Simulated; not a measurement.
Reactions of `[CH3][GeH]([CH3])[C]#N`.

Program: an electronic-structure code. Geometries: PBE0-D4/def2-TZVP. ΔE: electronic, gas phase. CBS: MP2 limit from def2 TZ/QZ plus the TZ coupled-cluster correction, frozen cores. This one scheme is used for every species. Triplets are unrestricted, without spin–orbit coupling. For Ge outer-core shells are correlated without core-valence functions, which leaves a few kJ/mol of doubt a bond. Scalar relativity is left out up to krypton. One conformer a species, not always the lowest.

```csv
reaction,CCSD(T)/CBS(def2) (kcal/mol)
`[CH3][GeH]([CH3])[C]#N` → `C[CH]([GeH3])C#N`,19.7
`[CH3][GeH]([CH3])[C]#N` + HCl → `[CH3][GeH]([CH3])[Cl]` + `C#N`,?
`[CH3][GeH]([CH3])[C]#N` + `[CH3][Ge]([OH])([OH])[OH]` → `C[O][Ge]([CH3])([OH])[OH]` + `[CH3][GeH2][C]#N`,?
`[CH3][GeH]([CH3])[C]#N` + `C#C[SiH3]` → `[CH3][GeH]([CH3])[SiH3]` + `C#CC#N`,17.3
`[CH3][GeH]([CH3])[C]#N` + `[BH2][AlH][OH]` → `[BH2][AlH][O]C` + `[CH3][GeH2][C]#N`,24.5
`[CH3][GeH]([CH3])[C]#N` + H₂ → `[CH3][GeH2][C]#N` + CH₄,-7.0
`[CH3][GeH]([CH3])[C]#N` → `[CH3][GeH2][C]#N` + `[CH2]` (triplet),113.3
`[CH3][GeH]([CH3])[C]#N` → `C=N[C](=C)[GeH3]`,47.5
`[CH3][GeH]([CH3])[C]#N` + `[CH3][AlH][C]#N` → `[CH3][Al]([C]#N)[C]#N` + `[CH3][GeH2][CH3]`,-6.9
`[CH3][GeH]([CH3])[C]#N` → `[CH]1=NC[CH2][GeH2]1`,?
```

Task: Fill in the missing values. (Estimate.)

Result: The calculation gave: `[CH3][GeH]([CH3])[C]#N` + HCl → `[CH3][GeH]([CH3])[Cl]` + `C#N`: -11.9 kcal/mol; `[CH3][GeH]([CH3])[C]#N` + `[CH3][Ge]([OH])([OH])[OH]` → `C[O][Ge]([CH3])([OH])[OH]` + `[CH3][GeH2][C]#N`: +23.1 kcal/mol; `[CH3][GeH]([CH3])[C]#N` → `[CH]1=NC[CH2][GeH2]1`: +26.6 kcal/mol.

Largest T1 diagnostic: 0.015, for `C#CC#N`.

Wall times of runs on species here (2 to 14 atoms): PBE0-D4/def2-TZVP relaxation (21 runs), 0.15 to 42 s each on 2 to 4 threads, plus one NVIDIA H100 GPU for 2 of the runs; PBE0-D4/def2-TZVP vibrational analysis (16 runs), 0.15 s to 4.5 min each on 2 to 4 threads. They ran on various AMD EPYC, Arm Neoverse and Intel Xeon processors (where recorded). Some hosts and some GPUs were shared, and the program was a development build.
